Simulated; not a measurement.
System: Ga2H6, charge 0, singlet. Ga2H6 (SMILES [GaH3].[GaH3]).
B3LYP-D3(BJ)/def2-TZVP minimum from the program:
```
Ga
H 1 1.5547
H 1 1.5547 2 130.50
H 1 1.7592 2 108.13 3 -135.25
Ga 4 1.7592 1 96.00 2 -107.14
H 5 1.5547 4 108.13 1 -107.14
H 5 1.5547 6 130.50 4 135.25
H 5 1.7592 6 108.13 4 -89.51
```
Charge 0, spin multiplicity 1.

Total energies in hartree. Radicals and triplets start from unrestricted determinants; spin-orbit coupling is neglected. Correlated methods leave the cores frozen (noble-gas shells, and filled d and f shells in the p block). No relativity. Where a partner has so few electrons that a lower coupled-cluster level is exact, that level stands in.

```tsv
species	HF/cc-pVTZ	CCSD(T)/cc-pVTZ	HF/cc-pVQZ	CCSD(T)/cc-pVQZ	CCSDT(Q)/cc-pVTZ
1: Ga2H6 (SMILES [GaH3].[GaH3])	-3850.02918	-3850.27614	-3850.03716	-3850.29377	-3850.27735
2: Ga (doublet)	-1923.26189	-1923.30928	-1923.26422	-1923.31345	-1923.30958
3: H (doublet)	-0.49981	-0.49981	-0.49995	-0.49995	-0.49981
```

Task: Work out the atomisation energy (electronic, to ground-state atoms) in kcal/mol: take Hartree-Fock from cc-pVQZ, extrapolate the CCSD(T) correlation energy as X^-3 (X = 3, 4), and add CCSDT(Q) - CCSD(T) in cc-pVTZ. 1 hartree = 627.51 kcal/mol.

Result: 
Species 1: correlation (64·(-0.25661) - 27·(-0.24696))/37 = -0.26365; step -0.00121; E1 = -3850.03716 + (-0.26365) + (-0.00121) = -3850.30202
Species 2: correlation (64·(-0.04923) - 27·(-0.04739))/37 = -0.05057; step -0.00030; E2 = -1923.26422 + (-0.05057) + (-0.00030) = -1923.31509
Species 3: correlation (64·(0.00000) - 27·(0.00000))/37 = 0.00000; step +0.00000; E3 = -0.49995 + (0.00000) + (+0.00000) = -0.49995
-1·E1 +2·E2 +6·E3 = 0.67214 hartree = 421.8 kcal/mol.
